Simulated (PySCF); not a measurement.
Isomers of C9H9NS, from PBE0-D3(BJ)/def2-SVP geometry optimisation, gas phase in PySCF. One conformer each, no zero-point energy, no frequencies.

Question: Which isomer lies lowest at this level?
A. `[CH3:1][CH2:2][c:3]1[cH:4][s:5][c:6]2[cH:7][n:8][cH:9][cH:10][c:11]12` with C1–C2–C3–C4 -102°: A = 1385, B = 932.6, C = 584.2 MHz, dipole 3.08 D
B. `[CH3:1][CH2:2][c:3]1[cH:4][c:5]2[cH:6][cH:7][s:8][c:9]2[cH:10][n:11]1` with C1–C2–C3–C4 -118°: A = 2762, B = 581.3, C = 497.8 MHz, dipole 2.26 D
C. `[CH3:1][CH2:2][c:3]1[cH:4][cH:5][c:6]2[s:7][cH:8][n:9][c:10]2[cH:11]1` with C1–C2–C3–C4 -87°: A = 2593, B = 588.2, C = 502.3 MHz, dipole 1.34 D

Answer: C. That is `CCc1ccc2scnc2c1`, 4.3 kcal/mol below the next.

```json
{"SMILES": "CCc1ccc2scnc2c1", "mapped SMILES": "[CH3:1][CH2:2][c:3]1[cH:4][cH:5][c:6]2[s:7][cH:8][n:9][c:10]2[cH:11]1", "E (Eh)": "-800.33063", "relative (kcal/mol)": "0.0", "relative (kJ/mol)": "0.0", "dipole (D)": "1.34"}
{"SMILES": "CCc1cc2ccsc2cn1", "mapped SMILES": "[CH3:1][CH2:2][c:3]1[cH:4][c:5]2[cH:6][cH:7][s:8][c:9]2[cH:10][n:11]1", "E (Eh)": "-800.32380", "relative (kcal/mol)": "4.3", "relative (kJ/mol)": "17.9", "dipole (D)": "2.26"}
{"SMILES": "CCc1csc2cnccc12", "mapped SMILES": "[CH3:1][CH2:2][c:3]1[cH:4][s:5][c:6]2[cH:7][n:8][cH:9][cH:10][c:11]12", "E (Eh)": "-800.32206", "relative (kcal/mol)": "5.4", "relative (kJ/mol)": "22.5", "dipole (D)": "3.08"}
```

Timing: 3 timed runs behind this (PBE0-D3(BJ)/def2-SVP geometry optimisation; inputs of 20 atoms) took 65 s to 11 min of wall time each, on 1 to 2 threads of Intel Xeon 6975P-C (where recorded). Some hosts were shared with other jobs.
